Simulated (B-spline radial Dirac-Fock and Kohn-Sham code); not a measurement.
# Compton profile of Fm¹⁶⁺

System: fermium as Fm¹⁶⁺, [Xe] 4f14 5d10 5f4 6s2.

Input file task.json (cfg lists n, l and occupation; rrms is the nuclear radius in fm):

```json
{"items": [{
  "Z": 100,
  "q": 16,
  "cfg": [[1, 0, 2], [2, 0, 2], [2, 1, 6], [3, 0, 2], [3, 1, 6], [3, 2, 10], [4, 0, 2], [4, 1, 6], [4, 2, 10], [4, 3, 14], [5, 0, 2], [5, 1, 6], [5, 2, 10], [5, 3, 4], [6, 0, 2]],
  "A": 257,
  "rrms": 5.8852,
  "do": ["scatter"],
  "s": [0.0, 0.04, 0.05, 0.06, 0.08, 0.1, 0.13, 0.16, 0.21, 0.27, 0.34, 0.43, 0.55, 0.7, 0.9, 1.14, 1.45, 1.85, 2.36, 3.0, 3.82, 4.87, 6.2],
  "pz": [0, 0.1, 0.2, 0.3, 0.4, 0.5, 0.6, 0.8, 1.0, 1.2, 1.4, 1.6, 1.8, 2.0, 2.5, 3.0, 4.0, 5.0, 7.0, 10.0, 15.0, 20.0, 30.0, 40.0, 60.0, 100.0],
  "hv_scatter": [1000, 5000, 10000, 17479.3, 30000, 50000, 200000, 500000]
}]}
```

Launch: `python xray_run.py task.json out`

Level of theory: the impulse approximation on configuration-average Dirac-Fock orbitals; a radial finite-basis atomic code. pz is in atomic units of momentum; subshell profiles are per electron, for a selection of subshells; open shells are spread over both j values by their weights.

```
 pz   J total   J 2p3/2   J 5p3/2   J 5d3/2   J 6s1/2
  0     5.843    0.0138     0.141     0.113     0.350
0.2     5.819    0.0138     0.141     0.113     0.339
0.3     5.790    0.0138     0.141     0.113     0.327
0.4     5.751    0.0138     0.141     0.113     0.311
0.5     5.703    0.0138     0.141     0.113     0.291
0.6     5.647    0.0138     0.141     0.113     0.269
0.8     5.521    0.0138     0.140     0.113     0.220
  1     5.385    0.0138     0.139     0.113     0.171
1.2     5.250    0.0138     0.136     0.112     0.128
1.4     5.122    0.0138     0.133     0.112    0.0947
1.6     5.001    0.0138     0.128     0.111    0.0713
1.8     4.884    0.0138     0.121     0.110    0.0573
  2     4.767    0.0138     0.114     0.108    0.0504
2.5     4.439    0.0138    0.0913    0.0996    0.0477
  3     4.037    0.0138    0.0668    0.0866    0.0439
  4     3.168    0.0138    0.0292    0.0531    0.0206
  5     2.513    0.0138    0.0144    0.0254   0.00831
  7     1.836    0.0138    0.0119   0.00666   0.00641
 10     1.208    0.0136   0.00447   0.00541   0.00141
 15    0.6122    0.0129   0.00135   0.00117  0.000788
 20    0.3540    0.0116  0.000870  0.000452  0.000213
 30    0.1461   0.00791  0.000115  0.000313  8.57e-05
 40   0.07164   0.00462  9.28e-05  0.000112  3.97e-05
 60   0.02393   0.00131  3.87e-05  1.19e-05  3.64e-06
100  0.005964  0.000121  3.45e-06    < 1e-6  2.24e-06
```

J(0) = 5.843. The 6s1/2 subshell gives the largest part, 12 %.

Mean momentum ⟨p⟩ by subshell (a.u.): 1s1/2 132, 2s1/2 46.8, 2p1/2 60.3, 2p3/2 45.6, 3s1/2 22.8, 3p1/2 27.1, 3p3/2 22.7, 3d3/2 27.3, 3d5/2 26.0, 4s1/2 12.3, 4p1/2 13.8, 4p3/2 12.1, 4d3/2 13.6, 4d5/2 13.1, 4f5/2 14.5, 4f7/2 14.3, 5s1/2 6.46, 5p1/2 6.98, 5p3/2 6.19, 5d3/2 6.54, 5d5/2 6.32, 5f5/2 6.14, 5f7/2 6.05, 6s1/2 3.62.

Values without a named source are computed, but for edge energies of neutral atoms, which are taken from tables.
